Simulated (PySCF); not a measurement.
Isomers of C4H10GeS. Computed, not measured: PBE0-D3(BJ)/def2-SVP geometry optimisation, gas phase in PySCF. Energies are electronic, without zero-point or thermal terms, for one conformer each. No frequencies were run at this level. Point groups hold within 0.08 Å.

Question: Order them by energy at this level, lowest first, and give relative energies in kcal/mol.
A. `[CH3:1][S:2][GeH:3]1[CH2:4][CH2:5][CH2:6]1` with C1–S2–Ge3–C4 173°, S2–Ge3–C4–C5 134°, Ge3–C4–C5–C6 -22°, C4–C5–C6–Ge3 22°, S2–Ge3–C6–C5 -129°
B. `[CH3:1][S:2][GeH2:3][CH:4]1[CH2:5][CH2:6]1` with C1–S2–Ge3–C4 -57°, S2–Ge3–C4–C5 91°

Answer: A (0.0), B (8.1).

As drawn, the lower has a four-membered ring, which the higher lacks; the higher has a three-membered ring, which the lower lacks.

```json
{"SMILES": "C[S][GeH]1[CH2]C[CH2]1", "E (Eh)": "-2632.56009", "E rel (kcal/mol)": "0.0", "dipole (D)": "1.34", "point group": "C1", "A, B, C (MHz)": "4993, 1155, 1088"}
{"SMILES": "C[S][GeH2][CH]1CC1", "E (Eh)": "-2632.54723", "E rel (kcal/mol)": "8.1", "dipole (D)": "2.15", "point group": "C1", "A, B, C (MHz)": "3204, 1266, 988.3"}
```

Q: How do the relative energies change in single points at PBE0/pcSseg-1 (no added dispersion term) on the same geometries?

A: 
```csv
SMILES,PBE0-D3(BJ)/def2-SVP (kcal/mol),PBE0/pcSseg-1 (kcal/mol),shift
C[S][GeH]1[CH2]C[CH2]1,0.0,0.0,0.0
C[S][GeH2][CH]1CC1,8.1,7.7,-0.4
```

Each column counts from its own lowest isomer. The order is unchanged; the largest shift is 0.4 kcal/mol.

Wall time of the runs with 16 atoms in the input: PBE0/pcSseg-1 NMR shielding (2 runs), 25 to 63 s each; PBE0-D3(BJ)/def2-SVP geometry optimisation (2 runs), 84 to 97 s each. They ran on one thread of Arm Neoverse N1 (where recorded). This isn't a like-for-like benchmark. Some hosts were shared with other jobs, which can slow a run.
